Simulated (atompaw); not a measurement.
# Scattering properties, PAW (atompaw) potential for sulfur (S)

```
Element                 : S (Z = 16)
Generator               : atompaw 4.2.0.5
Type                    : PAW
Functional              : LDA (PW92)
Relativity              : scalar-relativistic
Frozen core             : [Ne]
Valence charge          : 6
Reference configuration : 3s2 3p4
Partial waves           : 3s (bound): rc 1.30 bohr; 3s channel at 0.35 Ry: rc 1.60 bohr; 3p (bound): rc 1.60 bohr; 3p channel at 0.2 Ry: rc 1.60 bohr
Local potential         : bessel scheme, radius 1.35 bohr
Core correction         : smooth core density matched at 0.85 bohr
Augmentation charge     : besselshape compensation charge, radius 1.15 bohr; PAW radius 1.60 bohr; waves and projectors: custom rrkj gramschmidtortho
```

The phase is arctan(r·u′/u) with u = r·R(r), unwrapped; energies in Ry, scanned from -3 to 5 Ry. A pole is an energy at which the radial function vanishes at the test radius. The pseudo phase is shifted by a multiple of π to meet the all-electron one at the reference energy, and phase errors are pseudo minus all-electron; the curves can meet again beyond the range given. Levels narrower than the energy grid can be missing from the lists of poles.

Question: For each channel, where are the poles, and over which energies does the pseudopotential scatter like the atom?

Answer:

```tsv
channel	radius (bohr)	reference energy (Ry)	poles, all-electron	poles, pseudo	unbroken range about the reference energy with phases within 0.05 rad	phase error 1 Ry above the reference energy (rad)
s	1.60	-1.27	3.08	3.05	the whole range	-0.000
p	1.60	-0.52	4.19	4.17	the whole range	-0.000
```

Phases in the p channel:

| E (Ry) | all-electron | pseudo |
| --- | --- | --- |
| -3.00 | 1.080 | 1.080 |
| -2.52 | 1.008 | 1.007 |
| -2.04 | 0.902 | 0.902 |
| -1.56 | 0.741 | 0.741 |
| -1.08 | 0.479 | 0.479 |
| -0.60 | 0.069 | 0.069 |
| -0.12 | -0.428 | -0.428 |
| 0.36 | -0.824 | -0.824 |
| 0.84 | -1.075 | -1.075 |
| 1.32 | -1.231 | -1.231 |
| 1.80 | -1.334 | -1.334 |
| 2.28 | -1.407 | -1.407 |
| 2.76 | -1.462 | -1.462 |
| 3.24 | -1.505 | -1.506 |
| 3.72 | -1.541 | -1.542 |
| 4.20 | -1.571 | -1.573 |
| 4.68 | -1.598 | -1.600 |

The atompaw run behind this took 0.78 s of wall time on one thread (processor not recorded).
